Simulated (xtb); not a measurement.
CF₂I, charge +1, singlet, from a rough starting geometry (a state made from the parent by changing its charge); GFN2-xTB in xtb 6.7.1.

The xtb input:
```
$ xtb mol.xyz --gfn 2 --chrg 1 --opt vtight --json

# file mol.xyz
4

F     -0.86666724    -1.04426394     0.04278764
C     -0.22533764     0.02229631     0.04849807
F     -0.82313120     1.09892104     0.01993799
I      1.82604243    -0.03402348     0.05373217
```

Output, abridged:

```
   ID    Z sym.   atoms
    1    9 F      1, 3
    2    6 C      2
    3   53 I      4

           -------------------------------------------------
          |                Calculation Setup                |
           -------------------------------------------------

           -------------------------------------------------
          |                 G F N 2 - x T B                 |
           -------------------------------------------------

          ...................................................
          :                      SETUP                      :
          :.................................................:
          :  # basis functions                  22          :
          :  # atomic orbitals                  21          :
          :  # shells                            9          :
          :  # electrons                        24          :
          :  max. iterations                   250          :
          :  Hamiltonian                  GFN2-xTB          :
          :  restarted?                      false          :
          :  GBSA solvation                  false          :
          :  PC potential                    false          :
          :  electronic temp.          300.0000000     K    :
          :  accuracy                    1.0000000          :
          :  -> integral cutoff          0.2500000E+02      :
          :  -> integral neglect         0.1000000E-07      :
          :  -> SCF convergence          0.1000000E-05 Eh   :
          :  -> wf. convergence          0.1000000E-03 e    :
          :  Broyden damping             0.4000000          :
          :  net charge                          1          :
          :  unpaired electrons                  0          :
          ...................................................

 iter      E             dE          RMSdq      gap      omega  full diag
   1    -14.5662655 -0.145663E+02  0.884E+00    5.38       0.0  T
   2    -14.6158833 -0.496178E-01  0.172E+01    1.17       1.0  T
   3    -14.8564101 -0.240527E+00  0.102E+01    1.92       1.0  T
   4    -14.8511938  0.521625E-02  0.957E+00    1.83       1.0  T
   5    -14.8651945 -0.140007E-01  0.376E+00    1.78       1.0  T
   6    -14.8780796 -0.128852E-01  0.124E+00    2.06       1.0  T
   7    -14.8786529 -0.573221E-03  0.522E-01    2.11       1.0  T
   8    -14.8787871 -0.134212E-03  0.719E-02    2.16       1.0  T
   9    -14.8787895 -0.244580E-05  0.259E-02    2.16       1.9  T
  10    -14.8787899 -0.333138E-06  0.118E-02    2.16       4.2  T
  11    -14.8787899 -0.703127E-07  0.398E-03    2.16      12.6  T
  12    -14.8787899 -0.713927E-08  0.629E-04    2.15      79.5  T
  13    -14.8787899 -0.962945E-10  0.777E-05    2.15     643.4  T

   *** convergence criteria satisfied after 13 iterations ***

         :::::::::::::::::::::::::::::::::::::::::::::::::::::
         ::                     SUMMARY                     ::
         :::::::::::::::::::::::::::::::::::::::::::::::::::::
         :: total energy             -14.815608315580 Eh    ::
         :: gradient norm              0.057881383059 Eh/a0 ::
         :: HOMO-LUMO gap              2.154869864382 eV    ::
         ::.................................................::
         :: SCC energy               -14.878789871900 Eh    ::
         :: -> isotropic ES            0.166852443463 Eh    ::
         :: -> anisotropic ES          0.008259007013 Eh    ::
         :: -> anisotropic XC         -0.006514085324 Eh    ::
         :: -> dispersion             -0.001732214838 Eh    ::
         :: repulsion energy           0.063181556320 Eh    ::
         :: add. restraining           0.000000000000 Eh    ::
         :: total charge               1.000000000000 e     ::
         :::::::::::::::::::::::::::::::::::::::::::::::::::::

      -----------------------------------------------------------
     |                   =====================                   |
     |                        A N C O P T                        |
     |                   =====================                   |
     |               Approximate Normal Coordinate               |
     |                Rational Function Optimizer                |
      -----------------------------------------------------------
      -----------------------------------------------------------
     |                   =====================                   |
     |                        A N C O P T                        |
     |                   =====================                   |
     |               Approximate Normal Coordinate               |
     |                Rational Function Optimizer                |
      -----------------------------------------------------------

          ...................................................
          :                      SETUP                      :
          :.................................................:
          :   optimization level         verytight          :
          :   max. optcycles                   200          :
          :   ANC micro-cycles                  20          :
          :   degrees of freedom                 6          :
          :.................................................:
          :   RF solver                   davidson          :
          :   write xtbopt.log                true          :
          :   linear?                        false          :
          :   energy convergence         0.1000000E-06 Eh   :
          :   grad. convergence          0.2000000E-03 Eh/α :
          :   maxmium RF displ.          1.0000000          :
          :   Hlow (freq-cutoff)         0.1000000E-01      :
          :   Hmax (freq-cutoff)         5.0000000          :
          :   S6 in model hess.         20.0000000          :
          ...................................................

generating ANC from exact Hessian ...
Using Lindh-Hessian (1995)
[...]
 * total energy  :   -14.8156083 Eh     change       -0.2350120E-11 Eh
 * total energy  :   -14.8156512 Eh     change       -0.4286252E-04 Eh
 * total energy  :   -14.8146462 Eh     change        0.1004940E-02 Eh
 * total energy  :   -14.8177207 Eh     change       -0.3074502E-02 Eh
 * total energy  :   -14.8178359 Eh     change       -0.1151108E-03 Eh
 * total energy  :   -14.8178574 Eh     change       -0.2150541E-04 Eh
 * total energy  :   -14.8178611 Eh     change       -0.3702385E-05 Eh
 * total energy  :   -14.8178615 Eh     change       -0.4535539E-06 Eh
 * total energy  :   -14.8178615 Eh     change       -0.9065802E-08 Eh
   *** GEOMETRY OPTIMIZATION CONVERGED AFTER 9 ITERATIONS ***
[...]
          :  accuracy                    1.0000000          :
          :  -> integral cutoff          0.2500000E+02      :
          :  -> integral neglect         0.1000000E-07      :
          :  -> SCF convergence          0.1000000E-05 Eh   :
          :  -> wf. convergence          0.1000000E-03 e    :
          :  Broyden damping             0.4000000          :
          :  net charge                          1          :
          :  unpaired electrons                  0          :
          ...................................................

 iter      E             dE          RMSdq      gap      omega  full diag
   1    -14.8760651 -0.148761E+02  0.723E-05    2.24       0.0  T
   2    -14.8760651 -0.373035E-12  0.506E-05    2.24     987.7  T
   3    -14.8760651 -0.346390E-12  0.196E-05    2.24    2557.1  T

   *** convergence criteria satisfied after 3 iterations ***

         :::::::::::::::::::::::::::::::::::::::::::::::::::::
         ::                     SUMMARY                     ::
         :::::::::::::::::::::::::::::::::::::::::::::::::::::
         :: total energy             -14.817861521530 Eh    ::
         :: gradient norm              0.000030114895 Eh/a0 ::
         :: HOMO-LUMO gap              2.242075163182 eV    ::
         ::.................................................::
         :: SCC energy               -14.876065028800 Eh    ::
         :: -> isotropic ES            0.167159721772 Eh    ::
         :: -> anisotropic ES          0.007913988265 Eh    ::
         :: -> anisotropic XC         -0.006565215246 Eh    ::
         :: -> dispersion             -0.001734995179 Eh    ::
         :: repulsion energy           0.058203507270 Eh    ::
         :: add. restraining           0.000000000000 Eh    ::
         :: total charge               1.000000000000 e     ::
         :::::::::::::::::::::::::::::::::::::::::::::::::::::

           -------------------------------------------------
          |                Property Printout                |
           -------------------------------------------------

    * Orbital Energies and Occupations

         #    Occupation            Energy/Eh            Energy/eV
      -------------------------------------------------------------
         1        2.0000           -1.1963717             -32.5549
         2        2.0000           -1.1869817             -32.2994
         3        2.0000           -1.0641649             -28.9574
         4        2.0000           -0.9612910             -26.1581
         5        2.0000           -0.9263326             -25.2068
         6        2.0000           -0.9217520             -25.0821
         7        2.0000           -0.9110892             -24.7920
         8        2.0000           -0.8523667             -23.1941
         9        2.0000           -0.8443028             -22.9746
        10        2.0000           -0.8128328             -22.1183
        11        2.0000           -0.7517479             -20.4561
        12        2.0000           -0.7313556             -19.9012 (HOMO)
        13                         -0.6489609             -17.6591 (LUMO)
        14                         -0.5430124             -14.7761
        15                         -0.3268492              -8.8940
        16                         -0.3264926              -8.8843
        17                         -0.3132412              -8.5237
        18                         -0.2824126              -7.6848
        19                         -0.0547176              -1.4889
        20                          0.0168295               0.4580
        21                          0.2012169               5.4754
      -------------------------------------------------------------
                  HL-Gap            0.0823947 Eh            2.2421 eV
             Fermi-level           -0.6901582 Eh          -18.7802 eV

     #   Z          covCN         q      C6AA      α(0)
     1   9 F        0.889     0.069     8.795     3.504
     2   6 C        2.533     0.432    19.834     7.278
     3   9 F        0.889     0.069     8.796     3.504
     4  53 I        1.160     0.431   341.982    31.923

 Mol. C6AA /au·bohr⁶  :        818.734067
 Mol. C8AA /au·bohr⁸  :      50375.244782
 Mol. α(0) /au        :         46.208719

Wiberg/Mayer (AO) data.
largest (>0.10) Wiberg bond orders for each atom

 ---------------------------------------------------------------------------
     #   Z sym  total        # sym  WBO       # sym  WBO       # sym  WBO
 ---------------------------------------------------------------------------
     1   9 F    1.519 --     2 C    1.250     4 I    0.160     3 F    0.109
     2   6 C    3.872 --     4 I    1.373     1 F    1.250     3 F    1.250
     3   9 F    1.519 --     2 C    1.250     4 I    0.160     1 F    0.109
     4  53 I    1.693 --     2 C    1.373     1 F    0.160     3 F    0.160
 ---------------------------------------------------------------------------

Topologies differ in total number of bonds
Writing topology from bond orders to xtbtopo.mol

molecular dipole:
                 x           y           z       tot (Debye)
 q only:        1.115      -0.006       0.086
   full:        1.137      -0.006       0.086       2.898
molecular quadrupole (traceless):
                xx          xy          yy          xz          yz          zz
 q only:        5.299      -0.136      -2.241       0.190      -0.010      -3.058
  q+dip:        4.930      -0.149      -3.220       0.181       0.014      -1.710
   full:        5.696      -0.194      -4.484       0.183       0.033      -1.212

optimized geometry written to: xtbopt.xyz

           -------------------------------------------------
          | TOTAL ENERGY              -14.817861521530 Eh   |
          | GRADIENT NORM               0.000030114895 Eh/α |
          | HOMO-LUMO GAP               2.242075163182 eV   |
           -------------------------------------------------

normal termination of xtb
```
